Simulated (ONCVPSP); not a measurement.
**Configuration tests for N (Z = 7) (ONCV)**

- Element: N
- Generator: ONCVPSP 4.0.1
- Type: optimised norm-conserving Vanderbilt (ONCV)
- Functional: PBE
- Relativity: scalar-relativistic
- Frozen core: [He]
- Valence charge: 5
- Reference configuration: 2s2 2p3
- Partial waves: 2s: rc 0.70 bohr, ncon 5, nbas 8, qcut 9.4 1/bohr, 1 projector; 2p: rc 2.65 bohr, ncon 4, nbas 7, qcut 6.4 1/bohr, 3 projectors, debl 3.2 Ha
- Local potential: polynomial inside 0.70 bohr (lpopt 5, dvloc0 4 Ha)
- Core correction: Teter function fitted to the true core (icmod 2), fcfact 0.2

Energies are relative to the spin-unpolarised reference configuration 2s2 2p3; without spin polarisation the order of configurations can differ from experiment. Not all tests gave a result: 1 of 4 tests not solved or not reliable.

```csv
valence configuration,charge,ΔE all-electron (eV),error AE − PS (meV)
2s2 2p2,+1,13.591,+148
2s2 2p1,+2,42.445,+1075
2s2 2p0,+3,89.527,+3755
```

Levels in the configuration 2s2 2p0:

```tsv
level	all-electron (eV)	pseudo (eV)
2s	-68.125	-66.111
```

The ONCVPSP run behind this took 1.9 s of wall time on one thread (processor not recorded).
